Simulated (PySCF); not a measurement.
Hg(vinyl)2, C₄H₆Hg (singlet state).
Bonds: Hg1–C2, Hg1–C7, C2–C3, C7–C8. Hydrogens: H4 on C2; H5, H6 on C3; H9 on C7; H10, H11 on C8.

Theory: PBE0-D3(BJ)/def2-SVP geometry optimisation, gas phase, def2 core potentials past Kr in PySCF 2.14.0.

How far are the bound atoms from Hg1?

2 atoms: C2 2.078 Å, C7 2.078 Å. The nearest atom not counted as bound is H4, at 2.77 Å (others tie with it).

What is the shape at Hg1?

Linear: angle 179.8°.

What are the other bond lengths?

C2–C3, C7–C8 1.338 Å; C2–H4, C7–H9 1.099 Å; C3–H5, C8–H10 1.096 Å; C3–H6 1.098 Å; C8–H11 1.098 Å.

Give some angles away from the centre.

Hg1–C2–C3 124.6°, Hg1–C7–C8 124.5°.

What are the rotational constants (commonest isotopes, rigid rotor)?

A = 21204, B = 1329, C = 1311 MHz: a near-prolate asymmetric top.

Point group: C2 (tolerance 0.08 Å). Charge 0, singlet. PBE0-D3(BJ)/def2-SVP frequencies: not computed here.

Cost: the PBE0-D3(BJ)/def2-SVP geometry optimisation behind this (11 atoms in its input) took 44 s of wall time on one thread of Arm Neoverse V1, with a peak memory of 0.47 GiB. The host was shared, so the time is rough.
